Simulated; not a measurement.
Kinetic energies: the exact non-interacting value of the Kohn-Sham orbitals and orbital-free approximations, as 100 (|E| - |E exact|)/|E exact|, negative where the magnitude is too small. Species: Ra65+ [Ar] 3d5; Li2+ 1s1; Xe [Xe]; Bh [Rn] 5f14 6d5 7s2. All-electron calculation, non-relativistic Kohn-Sham, PBE, spin-polarised, spherical densities, point nucleus. Program: a radial shooting solver on a logarithmic mesh with Libxc functionals. Every spin shell is full or empty, so the densities are truly spherical. Functionals are evaluated on that one density, not self-consistently.

functional         Ra65+     Li2+       Xe       Bh
exact (hartree)  18827.5  4.48115  7231.63  36733.1
Thomas-Fermi       -5.58    -8.48    -5.19    -4.19
von Weizsacker    -57.03    0.00   -59.48   -67.91
TF + vW           +37.38   +91.52   +35.33   +27.90
TF + vW/9          -0.81    +2.63    -0.68    -0.62
TF + vW/5          +3.01   +11.52    +2.92    +2.23
LC94               -0.10    +2.14    +0.06    +0.04
APBEK              -0.06    +2.00    +0.10    +0.06
Perdew 92          -0.80    +2.65    -0.68    -0.62
Thakkar            -0.72    +2.35    -0.61    -0.85
Pearson            -1.18    -2.43    -0.91    -0.75
LKT               +20.04   +62.41   +18.61   +14.28
PG1               +15.86   +55.06   +14.60   +11.10
DePristo-Kress     -0.23    +2.73    -0.12    -0.19
Ernzerhof          -0.42    +6.49    -0.42    -0.44

Run times: 4 timed runs behind this needed 0.06 to 0.34 s of wall time each, on one thread (processor not recorded).
